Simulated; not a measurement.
Ag III, configuration [Ar] 3d10 4s2 4p5 4d9 5s1 (not the ground configuration). All-electron calculation, scalar-relativistic Kohn-Sham, LDA (Slater exchange, VWN5 correlation), spin-polarised, spherical densities, finite nucleus; open shells are filled with parallel spins first (spin-orbit coupling, left out, can overturn this in heavy ions); Fermi nuclear charge, rms radius 4.5454 fm. Program: a radial shooting solver on a logarithmic mesh with Libxc functionals.

Unscreened Slater integrals over Kohn-Sham orbitals (hartree). They are taken over the spin-up orbitals. Empty in this configuration: 5p.

F0(5s,5s): 0.37387
F0(5s,4d): 0.45166
G2(5s,4d): 0.072942
F0(5s,4p): 0.46672
G1(5s,4p): 0.032494
F0(5s,4s): 0.47093
G0(5s,4s): 0.021656
F0(5s,5p): 0.33908
G1(5s,5p): 0.22350
F0(4d,4d): 0.72353
F2(4d,4d): 0.36116
F4(4d,4d): 0.23664
F0(4d,4p): 0.80355
F2(4d,4p): 0.39805
G1(4d,4p): 0.50232
G3(4d,4p): 0.30755
F0(4d,4s): 0.82848
G2(4d,4s): 0.37177
F0(4d,5p): 0.38907
F2(4d,5p): 0.11398
G1(4d,5p): 0.044878
G3(4d,5p): 0.038597
F0(4p,4p): 0.91552
F2(4p,4p): 0.47953
F0(4p,4s): 0.95271
G1(4p,4s): 0.64631
F0(4p,5p): 0.39903
F2(4p,5p): 0.089071
G0(4p,5p): 0.017835
G2(4p,5p): 0.022686
F0(4s,4s): 0.99542
F0(4s,5p): 0.40199
G1(4s,5p): 0.024425
F0(5p,5p): 0.31405
F2(5p,5p): 0.17075

Derived for the open shells (J is the average intra-shell exchange parameter used in DFT+U). 4p: J = F2/5 = 0.09591 hartree. 4d: Racah B = F2/49 - 5 F4/441 = 0.004688 hartree, C = 35 F4/441 = 0.01878 hartree, C/B = 4.01, F4/F2 = 0.655, J = (F2 + F4)/14 = 0.04270 hartree.

Time and hardware: the calculation behind this took 0.21 s (wall time) on one thread (processor not recorded).
